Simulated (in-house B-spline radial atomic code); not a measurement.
Response and correlation along the 36-electron series, closed shell [Ar] 3d10 4s2 4p6; the second-order energy is extrapolated in partial waves. Computed with an all-electron radial atomic-structure program (B-spline basis): relativistic RPA and second-order many-body perturbation theory on Dirac-Hartree-Fock.

For ions that NIST doesn't list, the configuration is carried over from the isoelectronic series.

```json
{"ion": "Rg75+", "Z": "111", "dipole polarisability (bohr³)": "0.00606", "quadrupole polarisability (bohr⁵)": "0.00020053", "ratio of RPA to uncoupled dipole": "0.94168", "second order correlation energy (Eh)": "-2.5319", "C6 of two such ions (Eh bohr⁶)": "0.00069894"}
{"ion": "Cn76+", "Z": "112", "dipole polarisability (bohr³)": "?", "quadrupole polarisability (bohr⁵)": "?", "ratio of RPA to uncoupled dipole": "?", "second order correlation energy (Eh)": "?", "C6 of two such ions (Eh bohr⁶)": "?"}
{"ion": "Fl78+", "Z": "114", "dipole polarisability (bohr³)": "0.0052711", "quadrupole polarisability (bohr⁵)": "0.0001594", "ratio of RPA to uncoupled dipole": "0.94558", "second order correlation energy (Eh)": "-2.5631", "C6 of two such ions (Eh bohr⁶)": "0.0005652"}
{"ion": "Mc79+", "Z": "115", "dipole polarisability (bohr³)": "0.0050352", "quadrupole polarisability (bohr⁵)": "0.00014784", "ratio of RPA to uncoupled dipole": "0.94686", "second order correlation energy (Eh)": "-2.5747", "C6 of two such ions (Eh bohr⁶)": "0.00052719"}
{"ion": "Lv80+", "Z": "116", "dipole polarisability (bohr³)": "?", "quadrupole polarisability (bohr⁵)": "?", "ratio of RPA to uncoupled dipole": "?", "second order correlation energy (Eh)": "?", "C6 of two such ions (Eh bohr⁶)": "?"}
{"ion": "Ts81+", "Z": "117", "dipole polarisability (bohr³)": "0.0045993", "quadrupole polarisability (bohr⁵)": "0.0001274", "ratio of RPA to uncoupled dipole": "0.94939", "second order correlation energy (Eh)": "-2.5994", "C6 of two such ions (Eh bohr⁶)": "0.00045945"}
{"ion": "Og82+", "Z": "118", "dipole polarisability (bohr³)": "0.004398", "quadrupole polarisability (bohr⁵)": "0.00011838", "ratio of RPA to uncoupled dipole": "0.95064", "second order correlation energy (Eh)": "-2.613", "C6 of two such ions (Eh bohr⁶)": "0.00042929"}
```

(1) Fill in the row of Cn76+.

(2) Fill in the row of Lv80+.

(3) How fast does the dipole polarisability fall along the series?

## Answers

(1) dipole polarisability (bohr³): 0.0057827; quadrupole polarisability (bohr⁵): 0.00018565; ratio of RPA to uncoupled dipole: 0.94299; second order correlation energy (Eh): -2.5419; C6 of two such ions (Eh bohr⁶): 0.00065079.

(2) dipole polarisability (bohr³): 0.0048115; quadrupole polarisability (bohr⁵): 0.0001372; ratio of RPA to uncoupled dipole: 0.94813; second order correlation energy (Eh): -2.5867; C6 of two such ions (Eh bohr⁶): 0.00049201.

(3) From 0.00606 to 0.004398 bohr³; a fit of its logarithm against log Z from Z = 111 to 118 has slope -5.24.

Time and hardware: 6 timed runs behind this took 5.4 to 7.2 s of wall time each (median 6.7 s), on one thread (processor not recorded).
